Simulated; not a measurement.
The numbers below are computed, except where a source is named.
Sg5+, configuration [Rn] 5f14 7p1 (not the ground configuration). Code: a radial shooting solver on a logarithmic mesh with Libxc functionals. Model: scalar-relativistic Kohn-Sham, PBEsol, spin-polarised, spherical densities, point nucleus; open shells are filled with parallel spins first (spin-orbit coupling, left out, can overturn this in heavy ions).

Radial electron density D(r) = 4 pi r^2 rho(r):

r (bohr)   D(r) (e/bohr)    spin D(r)
0.0005525          26.16  -0.00000415
0.0006484          31.36  -0.00000464
0.0007548          37.12  -0.00000497
0.0008858          44.15  -0.00000504
0.001031           51.81  -0.00000459
0.00121            60.96  -0.00000313
0.001409           70.70    -1.64e-07
0.001653           81.98   0.00000574
0.001925           93.54    0.0000156
0.002259           106.3    0.0000333
0.002629           118.7    0.0000609
0.003086           131.4     0.000108
0.003592           142.4     0.000178
0.004215           152.2     0.000294
0.004907           158.8     0.000462
0.005759           162.3     0.000728
0.006704           161.9      0.00110
0.007867           157.7      0.00166
0.009159           151.2      0.00239
0.01075            143.7      0.00341
0.01251            138.7      0.00462
0.01457            138.7      0.00601
0.01709            146.6      0.00752
0.0199             162.0      0.00871
0.02335            183.8      0.00925
0.02719            204.0      0.00867
0.0319             216.9      0.00665
0.03714            215.8      0.00369
0.04359            201.0     0.000702
0.05074            182.6    -0.000161
0.05954            172.4      0.00272
0.06932            179.7      0.00876
0.08135            200.5       0.0149
0.0947             214.9       0.0154
0.1111             206.6      0.00794
0.1294             177.8    -0.000955
0.1518             148.9    -0.000459
0.1767             144.0       0.0132
0.2074             158.4       0.0277
0.2415             163.8       0.0234
0.2834             140.5      0.00442
0.3299             101.6      0.00257
0.384              71.84       0.0312
0.4507             62.36       0.0592
0.5246             63.64       0.0412
0.6157             60.43     -0.00368
0.7167             50.23     0.000764
0.8411             37.66       0.0806
0.9792             27.81        0.156
1.149              19.57        0.141
1.338              12.83       0.0496
1.57               7.036      0.00238
1.828              3.369        0.108
2.145              1.464        0.335
2.497             0.8274        0.513
2.93              0.5764        0.517
3.411             0.3636        0.356
4.003             0.1621        0.161
4.66             0.05222       0.0522
5.468            0.01016       0.0102
6.366           0.001312      0.00131

D(r) has 5 maxima, at r = 0.00609, 0.0340, 0.0978, 0.232, 0.537 bohr, and minima at 0.0136, 0.0605, 0.168, 0.458 bohr, inside which lie 1.80, 10.64, 30.31, 63.16 electrons.

Time and hardware: the calculation behind this needed 0.41 s on one thread (processor not recorded).
